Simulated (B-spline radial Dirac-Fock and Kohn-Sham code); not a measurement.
# Magnetic form factor of the 6d shell of Hs

System: the Hs atom, [Rn] 5f14 6d5 7s2 7p1 (an excited configuration).

Input of the calculation (task.json; shells as n, l, electrons):

```json
{"items": [{
  "Z": 108,
  "q": 0,
  "cfg": [[1, 0, 2], [2, 0, 2], [2, 1, 6], [3, 0, 2], [3, 1, 6], [3, 2, 10], [4, 0, 2], [4, 1, 6], [4, 2, 10], [4, 3, 14], [5, 0, 2], [5, 1, 6], [5, 2, 10], [5, 3, 14], [6, 0, 2], [6, 1, 6], [6, 2, 5], [7, 0, 2], [7, 1, 1]],
  "A": 269,
  "rrms": 5.9666,
  "do": ["scatter"],
  "s": [0.0, 0.05, 0.1, 0.15, 0.2, 0.25, 0.3, 0.35, 0.4, 0.45, 0.5, 0.6, 0.7, 0.8, 0.9, 1.0, 1.1, 1.2, 1.4, 1.6, 1.8, 2.0, 2.5, 3.0, 3.5, 4.0, 5.0, 6.0],
  "pz": [0, 0.1, 0.14, 0.21, 0.3, 0.43, 0.61, 0.88, 1.3, 1.8, 2.6, 3.7, 5.4, 7.7, 11.0, 16.0, 23.0, 33.0, 47.0, 67.0, 97.0],
  "hv_scatter": [2000, 8047.8, 10000, 20000, 50000, 100000, 500000, 1000000]
}]}
```

Run with: `python xray_run.py task.json out`

The computed values come from a radial finite-basis atomic code: configuration-average Dirac-Fock orbitals. ⟨j_K⟩ is the integral of the 6d radial density with the spherical Bessel function j_K(4πsr), s = sin θ/λ.

```csv
s (Å⁻¹),⟨j0⟩,⟨j2⟩,⟨j4⟩
0,1.0000,0.0000,0.0000
0.05,0.9206,0.0312,0.0004
0.1,0.7196,0.1040,0.0058
0.15,0.4776,0.1764,0.0216
0.2,0.2633,0.2185,0.0468
0.25,0.1090,0.2231,0.0746
0.3,0.0164,0.1991,0.0977
0.35,-0.0275,0.1595,0.1117
0.4,-0.0393,0.1160,0.1157
0.45,-0.0334,0.0761,0.1110
0.5,-0.0199,0.0438,0.1000
0.6,0.0072,0.0047,0.0692
0.7,0.0209,-0.0076,0.0389
0.8,0.0218,-0.0056,0.0167
0.9,0.0159,0.0011,0.0038
1,0.0085,0.0071,-0.0017
1.1,0.0025,0.0106,-0.0023
1.2,-0.0011,0.0113,-0.0004
1.4,-0.0023,0.0079,0.0045
1.6,0.0004,0.0030,0.0068
```

Radial moments of the shell: ⟨r²⟩ = 4.505, ⟨r⁴⟩ = 36.43, ⟨r⁶⟩ = 512.1 in powers of bohr.
